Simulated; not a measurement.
Input for the program:
Input:
```yaml
crystal:
  periodic: [false, false, false]
  atoms:
    - {symbol: P, position_ang: [0.00000000, 0.00000000, 0.00000000]}
basis:
  gaussian:
    orbitals: cc-pVDZ
hamiltonian:
  xc: {name: wB97X-V}
magnetization: {spin_polarized: true, initial_magnetization: 3}
```

Q: Give the <S^2> at the level the program with WB97X-V/cc-pVDZ.

A: 3.750

Q: Estimate the number of basis functions that WB97X-V/cc-pVDZ returns for this input.

A: 18

Q: What total energy does WB97X-V/cc-pVDZ give?

A: -341.1982 Eh
